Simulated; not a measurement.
Reactions of C2H7ClO2Si (`CO[Si](C)(O)Cl`).

Calculated with an electronic-structure code (gas phase, PBE0-D4/def2-TZVP geometries, no zero-point term in ΔE). CCSD(T)/CBS is the MP2 limit (def2-TZVPP, def2-QZVPP) plus CCSD(T) − MP2 in def2-TZVPP, frozen cores. This one scheme is used for every species, atoms too. No spin–orbit coupling; open shells (•) take unrestricted orbitals. Spin–orbit coupling would lower the free atoms: a little for C, Cl, O, Si. def2 core potentials past Kr. For Br, Ta outer-core shells are correlated without core-valence functions, so the limit isn't a true one: a few kJ/mol of doubt a bond, and 10 to 20 or more in all where bonds break to atoms. Scalar relativity is left out up to krypton. Each species was taken in one conformer, which may not be the lowest.

Question: Order these by ΔE at CCSD(T)/CBS, lowest first. (Best estimate.)
A. `CO[Si](C)(O)Cl` + HCl → `CO[Si](O)(Cl)Cl` + CH₄
B. `CO[Si](C)(O)Cl` → `C[O]`• + `C[Si](O)Cl`•
C. `CO[Si](C)(O)Cl` + `[NH]=[Ta]([NH2])([NH2])[Cl]` → `CO[Si](C)(N)O` + `[NH]=[Ta]([NH2])([Cl])[Cl]`
D. `CO[Si](C)(O)Cl` + `COB[SiH3]` → `CO[Si](O)([SiH3])Cl` + `CBOC`
E. `CO[Si](C)(O)Cl` → 2 C• + Cl• + 7 H• + 2 O• + Si•
F. `CO[Si](C)(O)Cl` + `OB(F)Br` → `C[Si](O)(Cl)Br` + `COB(O)F`
G. `CO[Si](C)(O)Cl` + HBr → `C[Si](O)(Cl)Br` + CH₃OH
H. `CO[Si](C)(O)Cl` + `CC#C[SiH3]` → `C[Si](C)(O)Cl` + `COC#C[SiH3]`

Answer: A (-93.9 kJ/mol), F (-42.6 kJ/mol), C (-28.4 kJ/mol), D (-11.0 kJ/mol), G (+14.4 kJ/mol), H (+167.8 kJ/mol), B (+533.2 kJ/mol), E (+5101.7 kJ/mol).

Largest T1 diagnostic: 0.019, for `C[O]`•.

Wall-clock times of runs on species here (2 to 15 atoms): PBE0-D4/def2-TZVPP single point (20 runs), 0.2 to 7 s each on 2 to 4 threads, plus one NVIDIA H100 GPU for 4 of the runs; PBE0-D4/def2-TZVP vibrational analysis (16 runs), 1.5 s to 5.1 min each on 2 to 4 threads. They ran on various AMD EPYC, Arm Neoverse and Intel Xeon processors (where recorded). Some hosts and some GPUs were shared with other jobs. The program was a development build.
